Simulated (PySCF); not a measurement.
**Radial density of Ac⁸⁴⁺ (actinium, charge +84)**

M06-L, [He] 2s2 2p1, 2P determinant. Computed with PySCF 2.14 in an uncontracted even-tempered set (18 s from 70 bohr⁻², ratio 2.2; 13 p from 91 bohr⁻², ratio 2.2; 5 d from 330 bohr⁻², ratio 2.4; 5 f from 500 bohr⁻², ratio 2.4; 4 g from 750 bohr⁻², ratio 2.4), with the spin-free X2C one-electron Hamiltonian (Gaussian nucleus).

```
r (bohr)  4πr²ρ (e/bohr)  4πr²(ρα − ρβ)
  0.0121           103.6         3.0789
  0.0203           55.78         9.0628
  0.0341           48.87        16.9383
  0.0574           48.86        14.2091
  0.0965           10.95         3.0262
   0.162          0.1950         0.0617
   0.273       7.724e-05         0.0000
```

Densities and radii are taken from the X2C orbitals without a picture-change correction, which distorts them close to the nucleus.

Spin-orbit coupling, absent here, splits the open shell strongly.
